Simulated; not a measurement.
Values are calculated unless marked as measured or tabulated.
The ytterbium ion Yb3+, 67 electrons, occupied as [Xe] 4f13.

Code: a radial shooting solver on a logarithmic mesh with Libxc functionals. Model: scalar-relativistic Kohn-Sham, PBEsol, spin-unpolarised, spherical densities, finite nucleus; Fermi nuclear charge, rms radius 5.3108 fm.

Energy parts (hartree):
total: -14052.1104
kinetic: 15308.5987
electron-nucleus: -34510.2562
Hartree: 5436.8847
exchange-correlation: -287.3375

Orbitals (lengths in bohr, moments of r in powers of bohr; <r^-3> diverges for s and p1/2):
| orbital | occ. | eigenvalue (hartree) | <1/r> | <r^-3> |
|---|---|---|---|---|
| 1s | 2 | -2250.413 | 80.59 | - |
| 2s | 2 | -382.3438 | 18.79 | - |
| 2p | 6 | -337.2227 | 17.26 | 15970 |
| 3s | 2 | -87.15480 | 6.942 | - |
| 3p | 6 | -73.54869 | 6.463 | 3482 |
| 3d | 10 | -56.95612 | 6.122 | 457.7 |
| 4s | 2 | -18.14197 | 2.937 | - |
| 4p | 6 | -13.67021 | 2.681 | 792.6 |
| 4d | 10 | -7.77974 | 2.372 | 87.87 |
| 5s | 2 | -3.15361 | 1.119 | - |
| 5p | 6 | -2.10042 | 0.9380 | 104.4 |
| 4f | 13 | -1.32477 | 1.792 | 13.02 |

The highest occupied level is 4f at -36.049 eV. The density falls to 0.001 e/bohr^3 at r = 3.07 bohr. For comparison, the ionisation energy in NIST's Atomic Spectra Database is 43.61 eV (semi-empirical). In exact Kohn-Sham theory the highest level is minus the ionisation energy, but local and semilocal functionals leave it too shallow, through self-interaction and a potential that decays too fast; potentials with the right tail come closer. The electron density at the nucleus is 1.084e+06 e/bohr^3 (large components only).

Beside tabulated values, note that spin-unpolarised runs miss the spin-polarisation part of the exchange energy of open shells.

The run behind this took 0.11 s of wall time on one thread (processor not recorded).
